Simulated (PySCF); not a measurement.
Cr, septet.

The PySCF input:
```python
from pyscf import gto, scf, dft

mol = gto.M(
    atom='''
Cr    0.000000    0.000000    0.000000
''',
    basis='def2-svp',
    charge=0,
    spin=6,
    verbose=4,
)

mf = dft.UKS(mol)
mf.xc = 'pbe0'
mf.kernel()
```

### Question
What does this run give for the dipole moment, total energy, HOMO energy, number of basis functions, <S^2>?

### Answer

| Item | Value |
|---|---|
| dipole moment | 0.00 D |
| total energy | -1044.0797 Eh |
| HOMO energy | -4.55 eV |
| number of basis functions | 31 |
| <S^2> | 12.000 |

These values belong to the state on which the SCF converged, which isn't shown to be the lowest.
